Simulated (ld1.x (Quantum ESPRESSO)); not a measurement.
## astatine (At): TM pseudisation with PBE, fully relativistic reference atom.

- Element: At (Z = 85)
- Generator: ld1.x (Quantum ESPRESSO) 7.5
- Type: norm-conserving Troullier–Martins (Kleinman–Bylander form)
- Functional: PBE
- Relativity: fully relativistic
- Frozen core: [Xe] 4f14 5d10
- Valence charge: 7
- Reference configuration: 6s2 6p5
- Partial waves: 6s (bound): rc 1.85 bohr; 6p (bound): rc 2.15 bohr; 6d channel at 0.3 Ry: rc 2.20 bohr
- Local potential: all-electron potential smoothed inside 1.45 bohr (lloc = -1)
- Core correction: none

Open shells are filled in proportion to 2j + 1 (rel_dist='average').

Poles of the logarithmic derivatives, all-electron (AE) and pseudo (PS). s: poles at -0.1 (AE) and -0.1 (PS) Ry. p1/2: poles at 1.4 (AE) and -2.0, 1.4 (PS) Ry. p3/2: poles at 2.3 (AE) and 2.2 (PS) Ry. d3/2: poles at -3.0 (AE) and 0.6 (PS) Ry. d5/2: poles at -2.7 (AE) and no energy (PS) Ry. Test radius 2.40 bohr.

* Cutoffs needed: 35 Ry and 50 Ry (the cutoffs (Ry, on a coarse ladder) from which the occupation-weighted sum of valence levels, in a spherical-Bessel basis at the reference potential, stays within 10 and 1 mRy of its value at 400 Ry)
* Ghost test: ghost states, extra bound levels that the all-electron valence spectrum of the same l lacks: s at -157.0 eV, p3/2 at -48.1 eV, p1/2 at -27.1 eV; a true bound ghost makes a file unfit for plane-wave use (spherical-Bessel basis up to 400 Ry, 20 bohr box)
* Configuration tests: 2 of 7 tests not solved or not reliable; not counted: 6s2 6p2 (solver errors, printed error -159 eV); 6s2 6p1 (pseudo-atom not self-consistent, printed error -2.0 eV)

Timing: the run behind this needed 3.8 s on one thread (processor not recorded).
